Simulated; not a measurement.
## Energy profile

The step: CH₅ClGeO ([CH3][O][GeH2][Cl]) → CH₄GeO ([CH2]1[O][GeH2]1) + HCl; bonds formed: Ge1–C4, Cl2–H5; bonds broken: Ge1–Cl2, C4–H5 (atoms numbered as in the saddle structure below).

Ge1  (-0.539, -0.594, 0.686)
Cl2  (1.787, 0.722, 1.438)
O3  (-1.243, -0.516, -0.961)
C4  (-0.055, 0.312, -1.040)
H5  (0.872, 0.536, 0.154)
H6  (0.105, -1.937, 0.979)
H7  (-1.340, 0.205, 1.698)
H8  (-0.283, 1.361, -1.233)
H9  (0.696, -0.091, -1.721)
(Å)

Electronic energies by CCSD(T) at an estimated basis limit (MP2 extrapolated from triple and quadruple zeta, plus CCSD(T) − MP2 in triple zeta), on PBE0-D4/def2-TZVP structures; CH5ClGeO, closed shell; no counterpoise correction. Computed with an electronic-structure code (basis: def2-TZVPP and def2-QZVPP); correlated methods freeze the cores. Filled d shells of the heavier atoms are correlated. The def2 sets are not built for correlating such inner shells, so the correlated values are less sure here. Extrapolation: Hartree–Fock as exp(−7.88 √X), correlation as X^−2.97.

Problem. Give the profile in kJ/mol, counted from the start structure. (Judge from chemistry; the value comes from the calculation.)

Solution. Computed:
```
                                                                                                        point  kJ/mol
                                                                                              start structure     0.0
                                                                                                       saddle   329.8
                                                                                                end structure   254.1
separated: CH4GeO (linked as [CH2]1[O][GeH2]1; Ge1, O3, C4, H6, H7, H8, H9; singlet) + HCl (Cl2, H5; singlet)   262.5
```

No T1 diagnostic of these runs exceeds 0.015.

For scale, one of the runs: CCSD(T)/def2-TZVPP, 222 basis functions (an equivalent command: `dft run in.yaml --threads 4`). The run took 2.2 min on 4 CPU threads (shared host), with 3.5 GiB of host memory at its peak.
